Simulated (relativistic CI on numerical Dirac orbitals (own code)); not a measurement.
## One change at a time: Md95+

Base calculation: Dirac-Coulomb-Breit CI, orbitals from a KLI potential per configuration, model QED, unscaled Slater integrals.

Configurations in the expansion (outside the closed core 1s2): 2s2 2p2, 2s 2p3, 2p4, 2s2 2p 3s, 2s2 2p 3p, 2s2 2p 3d, 2p3 3s, 2p3 3p, 2p3 3d, 2s 2p2 3s, 2s 2p2 3p, 2s 2p2 3d, 2s2 2p 4s, 2s2 2p 4p, 2s2 2p 4d, 2s2 2p 4f. Levels of other configurations are missing.

Variants: (1) valence Slater integrals scaled by 0.9; (2) non-relativistic limit; (3) only the first 3 configurations. Shifts of the energy above 2s2 2p2 3P_0, in eV, for the lowest level and the first level of each name with at least 55 % of one term (blank where a level changes its place among those of its configuration and J or its character, or is not in the variant):

| Level | Base | Δ(1) | Δ(2) | Δ(3) |
| --- | --- | --- | --- | --- |
| 2s2 2p2 3P_0 | 0.0 | 0.0 | 0.0 | 0.0 |
| 2s2 2p2 3P_1 | 6405.5 | +4.3 | -6405.5 | -1.7 |
| 2s2 2p2 1D_2 | 6419.5 | +0.8 |  | -1.7 |
| 2s2 2p2 3P_2 | 12901.2 | +4.1 |  | -2.4 |
| 2s2 2p2 1S_0 | 13003.2 | -3.5 | -12886.5 | -2.7 |
| 2s 2p3 3D°_3 | 13346.8 | +6.6 | -13027.2 | -2.4 |
| 2s 2p3 3P°_0 | 13470.1 | +0.1 | -13093.9 | -2.4 |
| 2s 2p3 1D°_2 | 13505.1 | -7.1 |  | -1.8 |
| 2s 2p3 3P°_1 | 13512.8 | -5.9 |  | -2.2 |
| 2p4 3P_2 | 14057.0 | +1.0 | -13314.2 | -1.5 |
| 2p4 1S_0 | 14160.9 | -7.0 |  | -1.2 |
| 2p4 3P_1 | 20513.6 | +4.2 | -19770.8 | -2.3 |
| 2p4 1D_2 | 20527.7 | +0.7 | -19729.1 | -2.1 |
| 2s2 2p 3s 3P°_0 | 22662.0 | +2.7 | -4730.8 |  |

At this charge energies of transitions that change n are usually good to better than 1 %, and those within a shell (Δn = 0) to a few per cent.

Ionisation energy from the two ground configurations alone: base 39442.3 eV. The NIST ASD value (theoretical) is 39500 eV.

LS names give the leading component of a level, which can be under half, so a name can repeat, a term be missing and a line seem to break the LS rules.

Timing: 4 timed runs behind this took 0.09 to 1.5 s of wall time each, on one thread (processor not recorded).
